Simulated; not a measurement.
Consider the redistribution: `C[SiH](Cl)[SiH2]F` + `O[SiH2]N[SiH2][AlH2]` → `C[SiH](Cl)[SiH2][AlH2]` + `O[SiH2]N[SiH2]F`.

Program: an electronic-structure code. Geometries: PBE0-D4/def2-TZVP. ΔE: electronic, gas phase. CBS: MP2 limit from def2 TZ/QZ plus the TZ coupled-cluster correction, frozen cores. DFT in def2-TZVPP. B3LYP here is the variant with VWN-RPA as its local correlation; programs differ in this. One conformer a species, not always the lowest. Close contacts that the SMILES don't draw, and that count in the energies: Al···Cl 2.52 Å in `C[SiH](Cl)[SiH2][AlH2]`.

```tsv
level	ΔE (kJ/mol)	difference from CCSD(T)/CBS
PBE-D4	-87.2	-2.7
r2SCAN-D4	-89.7	-5.2
PBE0-D4	-87.6	-3.1
B3LYP-D4	-76.6	7.9
ωB97X-V	-80.6	3.9
ωB97M-V	-89.9	-5.4
B2PLYP	-76.8	7.7
PBE	-82.8	1.7
r2SCAN	-88.8	-4.3
PBE0	-83.9	0.6
B3LYP	-69.2	15.3
HF/def2-TZVPP	-56.0	28.5
MP2/def2-TZVPP	-89.3	-4.8
SCS-MP2/def2-TZVPP	-80.3	4.2
CCSD/def2-TZVPP	-79.7	4.8
CCSD(T)/def2-TZVPP	-85.2	-0.7
HF/def2-QZVPP	-55.5	29.0
MP2/def2-QZVPP	-88.7	-4.2
SCS-MP2/def2-QZVPP	-79.6	4.9
HF/CBS(def2)	-55.4	29.1
MP2/CBS(def2)	-88.6	-4.1
CCSD/CBS(def2)	-79.0	5.5
CCSD(T)/CBS	-84.5	0
```

Largest T1 diagnostic among the species: 0.012.

The D4 term adds −7.5 kJ/mol with B3LYP and −3.7 kJ/mol with PBE0; it sums over pairs of atoms, weighted by their polarisabilities, and B3LYP, whose exchange is more repulsive, gets the larger term. In def2-TZVPP, CCSD(T) changes the Hartree–Fock value by −29.2 kJ/mol (the triples alone add −5.5 kJ/mol) and MP2 changes it by −33.3 kJ/mol.

CCSD(T)/CBS has its own doubt, a few kJ/mol and more with outer-core shells, so smaller differences from it don't rank the levels.

Wall times of runs on species here (11 to 13 atoms): PBE-D4/def2-TZVPP single point (4 runs), 2.7 to 3.5 s each; B3LYP-D4/def2-TZVPP single point (4 runs), 5.5 to 7.5 s each; MP2/def2-QZVPP single point (4 runs), 25 to 34 s each; CCSD(T)/def2-TZVPP single point (4 runs), 3.4 to 6.3 min each. They ran on 4 threads of Arm Neoverse V1 or Intel Xeon Platinum 8488C. The hosts were shared, so the times are rough. The program was a development build.
